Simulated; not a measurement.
Reactions of H$_{6}$NO$_{2}$ScSi, SMILES `[NH2][Sc]([OH])[O][SiH3]`.

Gas-phase electronic energies from the program, PBE0-D4/def2-TZVP geometries. CCSD(T)/CBS is the MP2 limit (def2-TZVPP, def2-QZVPP) plus CCSD(T) − MP2 in def2-TZVPP, frozen cores. Functionals use def2-TZVPP. B3LYP here is the variant with VWN-RPA as its local correlation; programs differ in this. For Ga, Sc outer-core shells are correlated without core-valence functions, which leaves a few kJ/mol of doubt a bond. Scalar relativity is left out up to krypton. One conformer a species, not always the lowest.

| reaction | CCSD(T)/CBS(def2) (kJ/mol) |
| --- | --- |
| `[NH2][Sc]([OH])[O][SiH3]` + `[OH][Sc]([F])[F]` → `[F][Sc]([F])[O][SiH3]` + `[NH2][Sc]([OH])[OH]` | 3 |
| `[NH2][Sc]([OH])[O][SiH3]` + `CO[SiH](O)O` → `CO[SiH](O)O[SiH3]` + `[NH2][Sc]([OH])[OH]` | 11 |
| `[NH2][Sc]([OH])[O][SiH3]` + `CSB(C)C` → `[CH3][Sc]([NH2])[O][SiH3]` + `CSB(C)O` | 82 |
| `[NH2][Sc]([OH])[O][SiH3]` + `NCF` → `FCN[SiH3]` + `[NH2][Sc]([OH])[OH]` | 74 |
| `[NH2][Sc]([OH])[O][SiH3]` + `OB(O)O[SiH3]` → `OB(O[SiH3])O[SiH3]` + `[NH2][Sc]([OH])[OH]` | 38 |
| `[NH2][Sc]([OH])[O][SiH3]` + `[SiH3][GaH][SH]` → `[SiH3][S][GaH][SiH3]` + `[NH2][Sc]([OH])[OH]` | ? |
| `[NH2][Sc]([OH])[O][SiH3]` + `C=C(F)S` → `C=C(F)S[SiH3]` + `[NH2][Sc]([OH])[OH]` | ? |

(1) Fill in the missing values. (Estimate.)

Largest T1 diagnostic: 0.017, for `[OH][Sc]([F])[F]`.

Answers

(1) The program gave: `[NH2][Sc]([OH])[O][SiH3]` + `[SiH3][GaH][SH]` → `[SiH3][S][GaH][SiH3]` + `[NH2][Sc]([OH])[OH]`: +53.2 kJ/mol; `[NH2][Sc]([OH])[O][SiH3]` + `C=C(F)S` → `C=C(F)S[SiH3]` + `[NH2][Sc]([OH])[OH]`: +54.1 kJ/mol.

Wall-clock times of runs on species here (5 to 14 atoms): PBE0-D4/def2-TZVPP single point (17 runs), 1.1 to 5 s each on 2 to 4 threads, plus one NVIDIA H100 GPU for 4 of the runs; PBE0-D4/def2-TZVP vibrational analysis (14 runs), 32 s to 5.2 min each on 2 to 4 threads, plus one NVIDIA H100 GPU for 2 of the runs. They ran on various AMD EPYC, Arm Neoverse and Intel Xeon processors (where recorded). Some hosts and some GPUs were shared, so the times are rough. The program was a development build.
